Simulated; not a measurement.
```yaml
crystal:
  periodic: [false, false, false]
  atoms:
    - {symbol: V, position_ang: [-0.102396, -0.001096, -0.102284]}
    - {symbol: N, position_ang: [-0.053784, -0.328113, 2.064048]}
    - {symbol: H, position_ang: [0.068196, -1.352992, 2.077925]}
    - {symbol: H, position_ang: [-1.017105, -0.118908, 2.362700]}
    - {symbol: H, position_ang: [0.599253, 0.118392, 2.718791]}
    - {symbol: N, position_ang: [2.062789, 0.330511, -0.048386]}
    - {symbol: H, position_ang: [2.365117, 0.119031, -1.009972]}
    - {symbol: H, position_ang: [2.716334, -0.111805, 0.608432]}
    - {symbol: H, position_ang: [2.072672, 1.355740, 0.070214]}
    - {symbol: O, position_ang: [-1.967915, 0.392944, 0.254013]}
    - {symbol: C, position_ang: [-2.354428, 1.661151, 0.304259]}
    - {symbol: O, position_ang: [-3.504212, 2.048965, 0.441177]}
    - {symbol: C, position_ang: [-1.129967, 2.649283, 0.190602]}
    - {symbol: O, position_ang: [-1.261571, 3.861165, 0.304346]}
    - {symbol: O, position_ang: [-0.007219, 1.998812, -0.022606]}
    - {symbol: O, position_ang: [-0.018193, -1.999504, -0.005437]}
    - {symbol: C, position_ang: [0.196533, -2.650659, -1.127744]}
    - {symbol: O, position_ang: [0.309737, -3.862631, -1.258226]}
    - {symbol: C, position_ang: [0.312746, -1.663185, -2.352634]}
    - {symbol: O, position_ang: [0.454845, -2.052307, -3.501392]}
    - {symbol: O, position_ang: [0.258559, -0.394802, -1.967847]}
basis:
  gaussian: {orbitals: STO-3G, point_charges: [{charge: 2.00, position_ang: [7.644, -0.827, 0.085]}]}
magnetization: {spin_polarized: true, initial_magnetization: 1}
hamiltonian: {xc: {name: r2SCANh}, dispersion: d3bjatm}
scf: {omitted_lower_state_checks: [starts]}
```

```sh
$ dft run in.yaml --threads 2 --pin off --events-out ev --progress --plain --max-ram 32768MiB --backend cuda --devices 0, --max-vram 18GiB
```

Shortened log:

```
Functional definition: r2SCANh
1391 factors; integrals over basis functions are off by at most 1.2e-4 eV
mean field evaluation 1: about -48660.0140 eV, gradient 6.8e1 eV
mean field evaluation 2: about -47549.2629 eV, gradient 3.3e2 eV
mean field evaluation 4: about -48631.0563 eV, gradient 7.6e1 eV
mean field evaluation 8: about -48699.9636 eV, gradient 2.1e0 eV
mean field evaluation 16: about -48700.1470 eV, gradient 5.6e-4 eV
mean field -48700.14695979 eV, -1789.6973906270 hartree, gradient 1.2e-5 eV, S^2 0.813233; 0 other end points of the search recorded, 0 dependent functions left out
reference -48700.14696666 eV, -1789.6973908796 hartree; 66, 65 occupied and 28, 29 virtual orbitals, 1391 factors
Total energy: -48700.36946351 eV, -1789.7055674880 hartree
Checks for a lower state left out: starts
```

It took 10 s on 2 threads of AMD EPYC 7R13 on a shared host and a share (18 GiB) of an NVIDIA H100 80GB HBM3, peak host memory 0.96 GiB.
